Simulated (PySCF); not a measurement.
Al(H)2(F)(OMe2) (C2H8AlFO), SMILES COC.[AlH2][F] (of its parts, which are bonded in the computed structure), neutral, multiplicity 1.

Geometry: ωB97X-D3(BJ)/def2-SVP. The structure was generated by enumeration; whether it is a known compound was not checked.

Two levels are set side by side: PBE/def2-TZVP (PySCF) and M06-2X/def2-TZVP (PySCF). Same geometry, gas phase. Differences are taken from unrounded values.

```
quantity                       PBE
---------------------------  -----
orbital gap (eV)              5.70
highest occupied level (eV)  -6.23
lowest empty level (eV)      -0.53
dipole moment (D)             5.34
mean polarisability (bohr³)   59.0
```

Task: These are the PBE values. What does M06-2X give? (The exact figures need the calculation; the answer reports its results.)

Result: 
```tsv
quantity	M06-2X	PBE minus M06-2X
orbital gap (eV)	9.66	-3.97
highest occupied level (eV)	-8.73	2.51
lowest empty level (eV)	0.93	-1.46
dipole moment (D)	5.56	-0.22
mean polarisability (bohr³)	55.7	3.3
```

PBE's occupied levels lie high since its potential decays too fast outside the molecule; exact exchange lowers them and widens the gap. Loosely held outer electrons make PBE densities more polarisable. Differences between two approximate levels are no errors against the true value.

Rough cost on one machine, each run with all the roots and properties that it gave: M06-2X against PBE about 4 times.
